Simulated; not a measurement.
Values are calculated unless marked as measured or tabulated.
Q: Isoelectronic series with 54 electrons, all held in the configuration [Kr] 4d10 4f8, which need not be the ground one along the series. Code: a radial shooting solver on a logarithmic mesh with Libxc functionals. Model: scalar-relativistic Kohn-Sham, SCAN, spin-polarised, spherical densities, finite nucleus; open shells are filled with parallel spins first (spin-orbit coupling, left out, can overturn this in heavy ions); meta-GGA in the generalised Kohn-Sham scheme; Fermi nuclear charge, rms radius of each element as measured or else 0.836 A^(1/3) + 0.57 fm. Total energies (hartree) and orbital eigenvalues (Ry):

ion,E (hartree),4f down,4f up
W20+,-15985.9646,-38.19441,-39.04704
Re21+,-16514.7890,-41.71033,-42.59121
Os22+,-17053.8266,-45.35943,-46.26829
Ir23+,-17603.2621,-49.14070,-50.07746
Au25+,-18733.5476,-57.09785,-58.08947
Hg26+,-19314.6276,-61.27247,-62.29121
Tl27+,-19906.5201,-65.57714,-66.62278
Pb28+,-20509.3012,-70.01143,-71.08381
Bi29+,-21123.1264,-74.57499,-75.67393
Po30+,-21748.0741,-79.26749,-80.39284
At31+,-22384.4626,-84.08862,-85.24022
Rn32+,-23031.8799,-89.03821,-90.21593
Fr33+,-23691.2296,-94.11590,-95.31960
Ra34+,-24362.2637,-99.32156,-100.5511
Ac35+,-25045.4515,-104.6549,-105.9103
Th36+,-25740.1521,-110.1160,-111.3970
Pa37+,-26447.8250,-115.7045,-117.0110
U38+,-27166.9398,-121.4204,-122.7524

Estimate the row of Pt24+.

A: E (hartree) -18163.1168; 4f down -53.05375; 4f up -54.01805.

Timing: 19 timed runs behind this took 0.19 to 0.21 s of wall time each (median 0.19 s), on one thread (processor not recorded).
